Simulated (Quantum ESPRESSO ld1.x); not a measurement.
Problem. All-electron atom: Am49+ in [Kr] 4d10. All-electron calculation, scalar-relativistic Kohn-Sham, LDA (Slater exchange, VWN5 correlation), spin-polarised, spherical densities, point nucleus. Program: ld1.x of Quantum ESPRESSO 7.5. Some entries of the table are withheld. Estimate them.

orbital  occ.  eigenvalue (hartree)  <r^2> (bohr^2)
1s          2                   (1)       0.0002383
2s          2                   (2)             (3)
2p          6              -803.051             (4)
3s          2              -308.021         0.02244
3p          6              -264.651         0.02425
3d         10              -229.594         0.02014
4s          2              -134.622         0.09243
4p          6              -119.201          0.1043
4d         10                   (5)          0.1055

Solution. 
(1) 1s eigenvalue (hartree): -4700.83
(2) 2s eigenvalue (hartree): -959.843
(3) 2s <r^2> (bohr^2): 0.003547
(4) 2p <r^2> (bohr^2): 0.003233
(5) 4d eigenvalue (hartree): -105.416

Timing: the calculation behind this took 0.96 s on one thread (processor not recorded).
